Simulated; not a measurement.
Values are calculated unless marked as measured or tabulated.
Co+, 26 electrons, occupied as [Ar] 3d8.

Code: a radial shooting solver on a logarithmic mesh with Libxc functionals. Model: non-relativistic Kohn-Sham, SCAN, spin-polarised, spherical densities, point nucleus; open shells are filled with parallel spins first; meta-GGA in the generalised Kohn-Sham scheme.

Energy parts (hartree):
| part | energy |
|---|---|
| total | -1382.53333 |
| kinetic | 1381.48909 |
| electron-nucleus | -3291.56420 |
| Hartree | 586.84817 |
| exchange-correlation | -59.30640 |

Orbitals (lengths in bohr, moments of r in powers of bohr; r(max) is where P^2 peaks; r(90%) holds 90 % of the orbital's charge):
[
 {"orbital": "1s up", "occ.": "1", "eigenvalue (hartree)": "-277.2367", "r(90%)": "0.101", "<r^2>": "0.004345", "r(max)": "0.03751", "<r>": "0.05692"},
 {"orbital": "1s down", "occ.": "1", "eigenvalue (hartree)": "-277.2367", "r(90%)": "0.101", "<r^2>": "0.004345", "r(max)": "0.03751", "<r>": "0.05692"},
 {"orbital": "2s up", "occ.": "1", "eigenvalue (hartree)": "-32.91236", "r(90%)": "0.400", "<r^2>": "0.07871", "r(max)": "0.2157", "<r>": "0.2583"},
 {"orbital": "2s down", "occ.": "1", "eigenvalue (hartree)": "-32.86047", "r(90%)": "0.399", "<r^2>": "0.07854", "r(max)": "0.2157", "<r>": "0.2580"},
 {"orbital": "2p up", "occ.": "3", "eigenvalue (hartree)": "-28.52017", "r(90%)": "0.370", "<r^2>": "0.06280", "r(max)": "0.1733", "<r>": "0.2262"},
 {"orbital": "2p down", "occ.": "3", "eigenvalue (hartree)": "-28.48223", "r(90%)": "0.369", "<r^2>": "0.06262", "r(max)": "0.1732", "<r>": "0.2259"},
 {"orbital": "3s up", "occ.": "1", "eigenvalue (hartree)": "-3.95741", "r(90%)": "1.18", "<r^2>": "0.7131", "r(max)": "0.6777", "<r>": "0.7858"},
 {"orbital": "3s down", "occ.": "1", "eigenvalue (hartree)": "-3.85712", "r(90%)": "1.18", "<r^2>": "0.7171", "r(max)": "0.6783", "<r>": "0.7879"},
 {"orbital": "3p up", "occ.": "3", "eigenvalue (hartree)": "-2.62812", "r(90%)": "1.28", "<r^2>": "0.8058", "r(max)": "0.6845", "<r>": "0.8259"},
 {"orbital": "3p down", "occ.": "3", "eigenvalue (hartree)": "-2.52838", "r(90%)": "1.28", "<r^2>": "0.8139", "r(max)": "0.6856", "<r>": "0.8298"},
 {"orbital": "3d up", "occ.": "5", "eigenvalue (hartree)": "-0.48962", "r(90%)": "1.96", "<r^2>": "1.639", "r(max)": "0.6775", "<r>": "1.100"},
 {"orbital": "3d down", "occ.": "3", "eigenvalue (hartree)": "-0.40151", "r(90%)": "2.12", "<r^2>": "1.890", "r(max)": "0.6846", "<r>": "1.167"}
]

The highest occupied level is 3d down at -10.926 eV. Summed over all electrons, <r^2> = 20.70 bohr^2, which gives a Langevin (diamagnetic) susceptibility term of -16.4 x 10^-6 cm^3/mol. Spin moment in Bohr magnetons: 2. The electron density at the nucleus is 1.336e+04 e/bohr^3. The density falls to 0.001 e/bohr^3 at r = 3.40 bohr. The spin density at the nucleus is -0.447 e/bohr^3 (1s -0.007, 2s -1.187, 3s 0.748), a Fermi contact field of -23.4 T.

Run time: the run behind this took 0.2 s of wall time on one thread (processor not recorded).
